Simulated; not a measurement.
PBE against PBE0 for GeH3(iBu), multiplicity 1. Each level is taken at its own relaxed geometries (where no basis is named, def2-TZVP; DFT functionals carry a dispersion term only where D3 is named).

The structure compared is the lowest at PBE0 among those that both levels reach and that pass the checks made (modes over 15 cm⁻¹, clear bonding, no singlet with degenerate open orbitals and, where defined, T1 under 0.022 for singlets or 0.03 for open shells and <S²> within 0.1 of the pure value). Its geometry at PBE0:

```xyz
17

Ge     0.8439     1.6908     0.9557
C      0.7112    -0.2731     0.9005
C     -0.1774    -0.9090    -0.1707
C      0.3140    -0.6095    -1.5801
C     -1.6413    -0.5244    -0.0082
H     -0.5179     2.3613     1.2148
H      1.4269     2.2741    -0.3447
H      1.7881     2.0705     2.1120
H      0.3722    -0.5795     1.8955
H      1.7376    -0.6407     0.7994
H     -0.1086    -1.9958    -0.0263
H      0.2314     0.4566    -1.8120
H     -0.2754    -1.1538    -2.3224
H      1.3614    -0.8958    -1.7077
H     -1.7934     0.5450    -0.1826
H     -2.0048    -0.7508     0.9977
H     -2.2682    -1.0659    -0.7212
```
Charge 0, spin multiplicity 1.

| quantity | PBE | PBE0 | PBE − PBE0 |
|---|---|---|---|
| mean C–C bond (Å) | 1.535 | 1.525 | +0.010 |
| mean C–Ge bond (Å) | 1.986 | 1.969 | +0.017 |
| mean C–H bond (Å) | 1.102 | 1.094 | +0.007 |
| mean Ge–H bond (Å) | 1.550 | 1.540 | +0.010 |
| highest mode (cm⁻¹) | 3035 | 3118 | -83 |
| harmonic zero-point energy (kcal/mol) | 88.19 | 90.97 | -2.79 |

The ab initio and DFT runs are restricted. Only some starts were tried; other isomers or loose complexes may lie lower. Modes are matched by rank, not by symmetry. 

PBE0 is itself an approximate functional, so these are differences between two approximations. Differences are taken before rounding.
Bonds are judged by distance (1.2 times the sum of covalent radii, 1.32 for bridging hydrogen, 1.5 where pieces are held stiffly; atoms across a flat four-ring of two O, N, S or halogen bridges, and doubly bridged s-block atoms, are not joined).
